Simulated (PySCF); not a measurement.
Stepwise substitution at one centre (In N(CH3)2-H). Gas-phase values, no solvent. One relaxed conformer stands for each flexible species; it need not be the lowest. Strings in code marks are SMILES.

The T1 excitation (TDA) from two functionals at the same geometries (CAM-B3LYP-D3(BJ)/def2-SVP), both in PySCF: PBE-D3(BJ)/def2-TZVP and CAM-B3LYP-D3(BJ)/def2-TZVP. Excitations are Tamm–Dancoff values on a coarser integration grid. The basis has no diffuse functions, so Rydberg states are missing or too high.

```tsv
species	PBE-D3(BJ)/def2-TZVP (eV)	CAM-B3LYP-D3(BJ)/def2-TZVP (eV)
0 of 3 N(CH3)2 replaced by H (`C[N]([In]([N](C)C)[N](C)C)C`)	2.66	3.64
1 of 3 N(CH3)2 replaced by H (`C[N](C)[InH][N](C)C` (C–N–In–N torsion -170°, N–In–N–C torsion 9°))	2.88	3.65
2 of 3 N(CH3)2 replaced by H (`C[N](C)[InH2]`)	2.60	3.26
```

Over these rows, drawn at random from the members with no instability flagged (it was tested for open shells, ions and some series alone), PBE minus CAM-B3LYP-D3(BJ): mean -0.80 eV, from -0.98 eV to -0.65 eV.
